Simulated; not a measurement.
The same group exchange along the group O, S, Se, Te.

Calculated with an electronic-structure code (gas phase, PBE0-D4/def2-TZVP geometries, no zero-point term in ΔE). CCSD(T)/CBS adds triple-zeta CCSD(T) − MP2 to the extrapolated MP2 energy (def2 sets, frozen cores). This one scheme is used for every species. Functionals use def2-TZVPP. Elements past krypton have def2 core potentials. For Se, Te outer-core shells are correlated without core-valence functions, which leaves a few kJ/mol of doubt a bond. Scalar relativity is left out up to krypton. Each species was taken in one conformer, which may not be the lowest.

```tsv
reaction	r2SCAN-D4 (kcal/mol)	PBE-D4 (kcal/mol)	B2PLYP (kcal/mol)
`C=NCO` + `NBF` → `NB(O)F` + `C=NC`	-43.5	-41.1	-42.9
`C=NCS` + `NBF` → `NB(F)S` + `C=NC`	-26.0	-24.7	-24.4
`C=NC[SeH]` + `NBF` → `NB(F)[SeH]` + `C=NC`	-23.2	-21.9	-21.6
`C=NC[TeH]` + `NBF` → `NB(F)[TeH]` + `C=NC`	-15.9	-14.6	-15.4
```

(1) Give the CCSD(T)/CBS values in the same order. (Estimate.)

Largest T1 diagnostic: 0.012, for `C=NC[TeH]`.

Results:

(1) The calculation gave: -43.1, -24.2, -22.0, -15.4 kcal/mol.

Wall times of runs on species here (6 to 9 atoms): PBE-D4/def2-TZVPP single point (10 runs), 0.45 to 2.5 s each; PBE0-D4/def2-TZVP vibrational analysis (8 runs), 11 s to 1.7 min each. They ran on 2 to 4 threads of various AMD EPYC and Arm Neoverse processors (where recorded). Some hosts were shared with other jobs. The program was a development build.
